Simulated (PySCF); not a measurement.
C₂H₉AsSi.
Z-matrix (Å and degrees, PBE0-D3(BJ)/def2-SVP geometry), rows numbered from 1:
```
C 
Si  1  1.8830
As  2  2.3691  1  108.90
C   3  1.9822  2   96.03  1    75.22
H   1  1.1009  2  110.77  3   -62.23
H   1  1.1008  2  111.03  3   177.77
H   1  1.1007  2  110.46  3    57.62
H   2  1.4996  1  109.92  3   121.81
H   2  1.4972  1  110.43  3  -118.85
H   3  1.5269  2   92.61  1   171.60
H   4  1.0992  3  108.73  2   166.70
H   4  1.0984  3  112.85  2    45.21
H   4  1.0994  3  108.48  2   -75.81
```

Method: PBE0-D3(BJ)/def2-SVP geometry optimisation, gas phase (PySCF).

Take the most abundant isotopes and a rigid rotor. The values belong to one conformer with, in the numbering `[CH3:1][SiH2:2][AsH:3][CH3:4]`, C1–Si2–As3–C4 75°.

Give the principal moments of inertia and the rotational constants in GHz.

Ia = 92.03, Ib = 265.15, Ic = 299.46 u·Å²; 505379 MHz·u·Å²/I gives 5492, 1906 and 1688 MHz, that is A = 5.4917, B = 1.9060, C = 1.6876 GHz.

Classify the top.

An asymmetric top; Ray's κ = -0.885.

What does the inertial defect say?

Not planar: Δ = Ic − Ia − Ib = -57.71 u·Å². For a rigid frame Δ = −2 Σ m c², so Σ m c² = 28.86 u·Å² lies off the ab plane: 11.05 from hydrogen and 17.81 from heavier atoms. The atom farthest from that plane is 1.91 Å away.

Give the other two planar moments, Paa and Pbb, and the rms extents of the mass along the axes.

Paa = Σ m a² = (Ib + Ic − Ia)/2 = 236.29 and Pbb = Σ m b² = (Ia + Ic − Ib)/2 = 63.17 u·Å². With the mass M = 135.97 u, the rms extents √(P/M) along a, b and c are 1.32, 0.68, 0.46 Å.

Where do the levels up to J = 4 lie, in cm⁻¹?

Above 0(0,0):
J = 1: 1(0,1) 0.1199, 1(1,1) 0.2395, 1(1,0) 0.2468
J = 2: 2(0,2) 0.3593, 2(1,2) 0.4719, 2(1,1) 0.4938, 2(2,1) 0.8526, 2(2,0) 0.8529
J = 3: 3(0,3) 0.7176, 3(1,3) 0.8204, 3(1,2) 0.8641, 3(2,2) 1.2122, 3(2,1) 1.2138, 3(3,1) 1.8287, 3(3,0) 1.8287
J = 4: 4(0,4) 1.1939, 4(1,4) 1.2847, 4(1,3) 1.3575, 4(2,3) 1.6915, 4(2,2) 1.6963, 4(3,2) 2.3088, 4(3,1) 2.3088, 4(4,1) 3.1709, 4(4,0) 3.1709
Those of J = 1 are B + C, A + C and A + B.

Which types of transition are allowed, and where do some lines up to J = 5 fall?

The dipole components are |μa| = 0.42 D, |μb| = 1.10 D, |μc| = 0.13 D. The squared components, which scale the intensities, stand as 0.15 : 1.00 : 0.01 (a : b : c). Some lines, for components of 0.1 D or more:

```csv
type,branch,"J(Ka,Kc)",MHz,lower level (cm⁻¹)
b,R,"3(1,2) ← 2(2,1)",345,0.853
c,Q,"4(1,4) ← 4(0,4)",2722,1.194
a,R,"2(1,1) ← 1(1,0)",7406,0.247
b,R,"5(1,4) ← 4(2,3)",8458,1.691
b,Q,"2(2,1) ← 2(1,2)",11412,0.472
a,R,"5(1,5) ← 4(1,4)",17383,1.285
b,Q,"3(3,1) ← 3(2,2)",18480,1.212
c,Q,"4(4,1) ← 4(3,1)",25845,2.309
b,Q,"4(4,0) ← 4(3,1)",25845,2.309
b,Q,"4(4,1) ← 4(3,2)",25847,2.309
b,R,"4(2,2) ← 3(1,3)",26257,0.820
b,R,"5(2,4) ← 4(1,3)",27958,1.358
c,R,"5(2,3) ← 4(1,3)",28290,1.358
c,R,"3(3,1) ← 2(2,1)",29261,0.853
c,R,"4(4,0) ← 3(3,0)",40240,1.829
b,R,"5(5,0) ← 4(4,1)",51224,3.171
```

No PBE0-D3(BJ)/def2-SVP frequencies stand behind this structure, so it isn't proved a minimum. No vibrational averaging or centrifugal distortion is included, and the geometry carries the error of its method. A rigid rotor knows nothing of internal rotation, which can split or shift real lines. Quadrupole hyperfine structure (75As) is left out.

The PBE0-D3(BJ)/def2-SVP geometry optimisation behind this (13 atoms in its input) needed 21 s of wall time on one thread of AMD EPYC 9R45, with a peak memory of 0.52 GiB. The host was shared with other jobs, which can slow a run.
